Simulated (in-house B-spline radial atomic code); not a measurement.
## RPA and G0W0 on CAM-B3LYP: the polonium ion Po⁵⁺

Configuration [Xe] 4f14 5d10 6s1, highest spin, mean-field start CAM-B3LYP. Computed with an all-electron radial atomic-structure program (B-spline basis): all electrons, scalar-relativistic (spin-free one-electron X2C), finite nucleus, each spin shell either full or empty, empty states to l = 9 with an (l + 1/2)⁻⁴ tail; G0W0 by contour deformation at full frequency.

Without the two-electron picture change, the correlation of inner shells comes somewhat too large for so heavy an element.

Command:
```bash
python run_gw.py task.json out
```
Settings (radii: box in bohr, nucleus in fm):
```
Z                        84
electrons                79
configuration            [Xe] 4f14 5d10 6s1
hamiltonian              x2c
method                   camb3lyp
lmax                     9
rms_radius               5.5628
spin_polarised           True
box_radius               10.43
intervals                66
ion_configuration        [Xe] 4f14 5d10
```

Run time, properties included: 13 s on 1 thread of Arm Neoverse V1, on a shared host.

Energies (hartree):

| term | value |
| --- | --- |
| mean-field total | -22193.78086 |
| Hartree-Fock functional on these orbitals | -22186.47949 |
| direct second order | -7.9583 |
| second-order exchange | 1.974 |
| SOSEX correction | 1.8738 |

Task: What is the RPA correlation energy, and what remains with SOSEX?

Result: RPA gives -7.0907 hartree (-2.44 eV per electron); RPA + SOSEX gives -5.2169, and the second-order doubles -5.9843 hartree (no singles). SOSEX takes back 26 % of the RPA value.

Quasi-particle levels (eV):

```tsv
level	occupied	mean field	Σx - vxc	Σc	QP weight	G0W0
6s up	yes	-68.78	-0.80	?	?	?
5d down	yes	-90.81	-5.46	-0.29	0.961	-96.56
5d up	yes	-91.19	-5.64	-0.01	0.857	-96.84
6s down	no	-61.93	5.57	-2.90	0.970	-59.25
```

G0W0 = mean field + (Σx - vxc) + Σc, with Σc (partial-wave tail included) taken at the quasi-particle energy. Only the outer levels were computed. Levels of low weight are left out.

Task: Where does G0W0 put 6s up?

Result: At -71.79 eV, with Σc = -2.21 eV and a quasi-particle weight of 0.975. The tabulated removal energy is 69.1 ± 2 eV (NIST, tabulated theory); the calculation leaves out spin-orbit coupling, Breit and QED terms, and what these don't explain is the method's own error.

Task: What does it cost to remove one electron (to [Xe] 4f14 5d10) by differences of total energies, each species on its own start (correlation terms add to the Hartree-Fock functional)?

Result: CAM-B3LYP 71.66 eV, Hartree-Fock functional 69.14 eV, + RPA 71.45 eV, + RPA + SOSEX 70.83 eV, + second order 71.89 eV. Tabulated: 69.1 ± 2 eV (NIST, tabulated theory); the calculation leaves out spin-orbit coupling, Breit and QED terms, and what these don't explain is the method's own error.
